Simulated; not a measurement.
Values are calculated unless marked as measured or tabulated.
Species: Cf LXVII. Configuration: [Ar] 3d10 4s2 4p2 (the NIST ground configuration).

Level of theory: Dirac Kohn-Sham, LB94 model potential, spin-unpolarised, spherical densities, finite nucleus; open shells fill j = l - 1/2 first; Fermi nuclear charge, rms radius 5.84 fm (estimated from 0.836 A^(1/3) + 0.57 fm) (a radial shooting solver on a logarithmic mesh with Libxc functionals).

Energy parts (eV):
kinetic: 1037439.78
electron-nucleus: -1945741.18
Hartree: 123524.36
(The LB94 potential has no energy functional, so no total or exchange-correlation energy is given.)

Orbitals (lengths in bohr, moments of r in powers of bohr; r(max) is where P^2 peaks; r(90%) holds 90 % of the orbital's charge):
| orbital | occ. | eigenvalue (eV) | r(90%) | <r> | r(max) | small-component weight |
|---|---|---|---|---|---|---|
| 1s1/2 | 2 | -139789.5 | 0.0231 | 0.01239 | 0.007207 | 1.48e-01 |
| 2s1/2 | 2 | -30180.67 | 0.0811 | 0.05099 | 0.04389 | 3.55e-02 |
| 2p1/2 | 2 | -29383.50 | 0.0697 | 0.04082 | 0.03064 | 3.58e-02 |
| 2p3/2 | 4 | -24059.32 | 0.0843 | 0.05185 | 0.04039 | 2.94e-02 |
| 3s1/2 | 2 | -10710.19 | 0.194 | 0.1314 | 0.1235 | 1.26e-02 |
| 3p1/2 | 2 | -10346.97 | 0.186 | 0.1226 | 0.1135 | 1.26e-02 |
| 3p3/2 | 4 | -9053.803 | 0.211 | 0.1411 | 0.1321 | 1.09e-02 |
| 3d3/2 | 4 | -8493.308 | 0.187 | 0.1209 | 0.1007 | 1.07e-02 |
| 3d5/2 | 6 | -8236.040 | 0.194 | 0.1263 | 0.1055 | 1.03e-02 |
| 4s1/2 | 2 | -5288.848 | 0.370 | 0.2603 | 0.2593 | 5.88e-03 |
| 4p1/2 | 2 | -5128.374 | 0.365 | 0.2543 | 0.2528 | 5.82e-03 |
| 4p3/2 | 0 | -4671.614 | 0.401 | 0.2806 | 0.2813 | 5.21e-03 |

The highest occupied level is 4p1/2 at -5128.4 eV. The electron density at the nucleus is 1.031e+07 e/bohr^3. Summed over all electrons, <r^2> = 0.6715 bohr^2, which gives a Langevin (diamagnetic) susceptibility term of -0.532 x 10^-6 cm^3/mol.

Time and hardware: the calculation behind this took 0.12 s on one thread (processor not recorded).
